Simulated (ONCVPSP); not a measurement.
What one change does to a pseudopotential (uranium, ONCV)

- Element: U (Z = 92)
- Generator: ONCVPSP 4.0.1
- Type: optimised norm-conserving Vanderbilt (ONCV)
- Functional: Wu-Cohen
- Relativity: scalar-relativistic
- Frozen core: [Xe] 4f14 5d10
- Valence charge: 14
- Reference configuration: 5f3 6s2 6p6 6d1 7s1.5 7p0.5
- Partial waves: 6s+7s: rc 2.15 bohr, ncon 3, nbas 7, qcut 5 1/bohr, 2 projectors; 6p+7p: rc 2.75 bohr, ncon 4, nbas 8, qcut 6.3 1/bohr, 2 projectors; 6d: rc 3.50 bohr, ncon 3, nbas 8, qcut 5.1 1/bohr, 2 projectors, debl 2.5 Ha; 5f: rc 1.25 bohr, ncon 3, nbas 8, qcut 8.4 1/bohr, 2 projectors, debl 3.9 Ha
- Local potential: polynomial inside 1.20 bohr (lpopt 1, dvloc0 4 Ha)
- Core correction: none

Change: p: nbas 9.

Cutoffs: the cutoffs (Ha) at which the residual kinetic energy of the hardest occupied pseudo-wave falls to 1 and 0.1 mHa per electron; they do not see the model core or the augmentation charge, which bear on the density cutoff. Errors are all-electron minus pseudo energies relative to the spin-unpolarised reference configuration.

Question: How do hardness, ghosts and transferability respond?

Answer: The potential gets neither clearly harder nor softer (158 Ha and 251 Ha → 158 Ha and 251 Ha); both files keep a bound ghost (s); the errors of the 4 common tests hardly move.

| quantity | base | changed |
| --- | --- | --- |
| cutoff, loose | 158 Ha | 158 Ha |
| cutoff, tight | 251 Ha | 251 Ha |
| loose cutoff by channel | s 9.5 Ha, p 9.4 Ha, d 4.9 Ha, f 158 Ha | s 9.5 Ha, p 9.5 Ha, d 4.9 Ha, f 158 Ha |
| bound ghosts | s | s |
| GHOST(+) flags under 300 eV | p at 61.8 eV | p at 61.9 eV |
| error for 5f3 6s2 6p6 6d1 7s2 7p0, meV [ΔE -1.61 eV] | +0.8 | +0.8 |
| error for 5f3 6s2 6p6 6d1 7s1 7p0, meV [ΔE 5.14 eV] | -3.2 | -3.2 |
| error for 5f3 6s2 6p6 6d1 7s0 7p0, meV [ΔE 17.12 eV] | -9.9 | -9.9 |
| error for 5f3 6s2 6p6 6d0 7s2 7p0, meV [ΔE 3.83 eV] | -7.5 | -7.6 |
| s: phases at 2.18 bohr within 0.05 rad from the reference energy up to (Ha; the scan ends near 5) | to the end of the scan | to the end of the scan |
| p: phases at 2.79 bohr within 0.05 rad from the reference energy up to (Ha; the scan ends near 5) | 2.2 | 2.2 |
| d: phases at 3.54 bohr within 0.05 rad from the reference energy up to (Ha; the scan ends near 5) | 0.8 | 0.8 |
| f: phases at 1.27 bohr within 0.05 rad from the reference energy up to (Ha; the scan ends near 5) | to the end of the scan | to the end of the scan |

 A true bound ghost makes a file unfit for plane-wave use even where its test errors are small: the radial tests pick states by their node count and pass the ghost by.

The phases are scanned on a grid, which can step over a narrow ghost, so a range of agreement may be shorter than given.

Of two timed runs behind this, the shorter took 7.2 s of wall time and the longer 7.3 s, on one thread (processor not recorded).
